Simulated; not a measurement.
A nudged elastic band was laid between two geometries of Al2FHSe (5 atoms, charge 0, multiplicity 1).

These are results of an electronic-structure code, RKS BLYP-D4/def2-mTZVP, not measurements.

```yaml
movable_images: 7
climbing_image: yes
spring: 5.0 eV/Å²
optimiser: quadratic models (default)
start_path: through a guess of the saddle point
force_threshold: 0.03 eV/Å
iteration_limit: 60
end_points: relaxed
```

Initial state:

```xyz
5
Properties=species:S:1:pos:R:3
F -1.320 -2.219 1.317
Al -0.519 -0.951 0.576
Al 0.969 0.785 -0.211
Se -1.202 0.484 -1.189
H 2.122 1.828 -0.535
```

Final state:

```xyz
5
Properties=species:S:1:pos:R:3
F -0.685 -1.877 1.359
Al 0.005 -0.591 0.539
Al 0.475 2.117 -1.768
Se -1.207 0.435 -1.145
H 1.462 -0.158 0.974
```

Problem. Which bonds break or form, and what moves?

Solution. Bonds broken: Al2–Al3, Al3–H5. Bonds formed: Al2–H5.

Problem. Give the energies along the band, and the barrier.

Solution. It converged. The highest image is number 3 of 0 to 8, 1.34 eV above the first end and 1.94 eV above the last; the last end lies 0.60 eV below the first. A vibrational analysis at the climbing image gives one clearly imaginary mode, 557i cm⁻¹: a first-order saddle point. The orbitals stay closed-shell, which can raise the energy where a bond breaks towards radicals; this wasn't checked here.

```csv
image,path coordinate (Å),energy (eV),Al2–Al3 (Å),Al3–H5 (Å),Al2–H5 (Å)
0,0.00,0.00,2.42,1.59,3.99
1,0.53,0.21,2.42,1.57,3.70
2,1.05,0.73,2.59,1.56,3.30
3,1.58,1.34,2.87,1.60,2.93
4,2.08,1.00,3.00,1.70,2.52
5,2.58,0.30,2.96,1.90,2.01
6,3.08,-0.41,3.04,2.37,1.65
7,3.58,-0.56,3.27,3.05,1.59
8,4.08,-0.60,3.59,3.70,1.58
```

Problem. What is the geometry of the highest image?

Solution. 
```xyz
5
Properties=species:S:1:pos:R:3:forces:R:3
F -1.271 -2.031 1.231 0.00 0.00 0.00
Al -0.203 -0.835 0.694 0.01 -0.01 0.01
Al 0.816 1.338 -0.876 0.01 -0.01 0.02
Se -1.279 0.408 -1.263 -0.02 0.00 -0.02
H 1.987 1.046 0.173 -0.01 0.01 -0.01
```

Problem. What are the harmonic wavenumbers there?

Solution. 557i, 80, 117, 163, 191, 344, 377, 755, 1818 cm⁻¹.

Time of the run: 2.9 min on 2 threads of Arm Neoverse V1, on a shared host, peak memory 0.15 GiB.
